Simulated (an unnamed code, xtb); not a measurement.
## Two isomers of C6H7OS+

Structure I: `COc1cccc[s+]1`, a singlet. Structure II: `CSc1cc[o+]cc1`, a singlet. Both are isolated ions in the gas phase, relaxed with r2SCAN-D4/def2-SVP; the shapes shown needn't be the lowest conformers.

I (Å):

```yaml
atoms:
  - { symbol: C, position_ang: [-2.5702, 0.3981, -3.1747] }
  - { symbol: C, position_ang: [-1.5481, -0.6617, -1.2856] }
  - { symbol: C, position_ang: [-1.5207, -1.7262, -0.3651] }
  - { symbol: C, position_ang: [-0.5827, -1.8368, 0.6444] }
  - { symbol: C, position_ang: [0.4511, -0.8948, 0.8637] }
  - { symbol: C, position_ang: [0.6084, 0.2187, 0.0825] }
  - { symbol: O, position_ang: [-2.4785, -0.6579, -2.1981] }
  - { symbol: S, position_ang: [-0.3926, 0.6338, -1.2441] }
  - { symbol: H, position_ang: [-3.4300, 0.1436, -3.8022] }
  - { symbol: H, position_ang: [-1.6501, 0.4262, -3.7796] }
  - { symbol: H, position_ang: [-2.7389, 1.3608, -2.6667] }
  - { symbol: H, position_ang: [-2.3012, -2.4825, -0.4927] }
  - { symbol: H, position_ang: [-0.6450, -2.7025, 1.3104] }
  - { symbol: H, position_ang: [1.1565, -1.0515, 1.6845] }
  - { symbol: H, position_ang: [1.4060, 0.9513, 0.2469] }
```

II (Å):

```yaml
atoms:
  - { symbol: C, position_ang: [-2.5509, 0.5100, -3.0051] }
  - { symbol: C, position_ang: [-1.4536, -0.9003, -0.8685] }
  - { symbol: C, position_ang: [-1.3917, -1.9133, 0.1337] }
  - { symbol: C, position_ang: [-0.3151, -1.9633, 0.9695] }
  - { symbol: C, position_ang: [0.6699, -0.1264, -0.0440] }
  - { symbol: C, position_ang: [-0.3626, 0.0114, -0.9302] }
  - { symbol: O, position_ang: [0.6933, -1.0867, 0.8800] }
  - { symbol: S, position_ang: [-2.8236, -0.8837, -1.8878] }
  - { symbol: H, position_ang: [-3.4331, 0.5180, -3.6602] }
  - { symbol: H, position_ang: [-1.6523, 0.3544, -3.6189] }
  - { symbol: H, position_ang: [-2.5094, 1.4585, -2.4510] }
  - { symbol: H, position_ang: [-2.1890, -2.6524, 0.2479] }
  - { symbol: H, position_ang: [-0.1630, -2.6917, 1.7687] }
  - { symbol: H, position_ang: [1.5541, 0.5137, -0.0008] }
  - { symbol: H, position_ang: [-0.3146, 0.8210, -1.6597] }
```

Quicker runs give these differences E(II) − E(I): GFN2-xTB −4.00 kcal/mol; HF/STO-3G −6.17 kcal/mol (at GFN2-xTB geometries); r2SCAN-D4/def2-SVP//GFN2-xTB −3.04 kcal/mol.

Problem. Estimate E(II) − E(I) at the level CCSD(T)/def2-SVP + ΔMP2/def2-TZVPP.

Solution. Too close to call at this level: CCSD(T)/def2-SVP + ΔMP2/def2-TZVPP gives E(II) − E(I) = −1.90 kcal/mol.

How the difference moves with the method:

```
                             level            geometry  E(II) − E(I) (kcal/mol)  departure from the last row (kcal/mol)  job, with rough time for the two
                          GFN2-xTB            GFN2-xTB                     −4.00                                   −2.10                      optimisation
                         HF/STO-3G            GFN2-xTB                     −6.17                                   −4.27              single point, 0.92 s
      r2SCAN-D4/def2-SVP//GFN2-xTB            GFN2-xTB                     −3.04                                   −1.13               single point, 6.6 s
                r2SCAN-D4/def2-SVP  r2SCAN-D4/def2-SVP                     −3.12                                   −1.21                optimisation, 40 s
                       HF/def2-SVP  r2SCAN-D4/def2-SVP                     −5.07                                   −3.17           part of the CCSD(T) run
                      MP2/def2-SVP  r2SCAN-D4/def2-SVP                     −1.41                                   +0.49           part of the CCSD(T) run
                  CCSD(T)/def2-SVP  r2SCAN-D4/def2-SVP                     −2.54                                   −0.64                      single point
CCSD(T)/def2-SVP + ΔMP2/def2-TZVPP  r2SCAN-D4/def2-SVP                     −1.90                                                     single point, 2.9 min
```

As drawn, II has 2 C–S, 2 C∷O in place of 2 C–O, 2 C∷S (∷ is an aromatic bond).

The largest departure from CCSD(T)/def2-SVP + ΔMP2/def2-TZVPP is that of HF/STO-3G, 4.27 kcal/mol. The last row adds to CCSD(T) the change of the MP2 difference between the two basis sets, here +0.64 kcal/mol.

With thermal terms from frequencies at re-optimised GFN2-xTB minima (ideal gas, soft modes damped towards free rotors, one conformer each, 298.15 K, 1 atm): on the last row, ΔE + ΔZPE = −1.81, ΔH = −1.82, ΔG = −1.96 kcal/mol.

The correlated steps freeze 12 core orbitals. Codes used: unnamed code, xtb 6.7.1; the last row on 2 threads of Intel(R) Xeon(R) Processor @ 2.70GHz on a shared host.
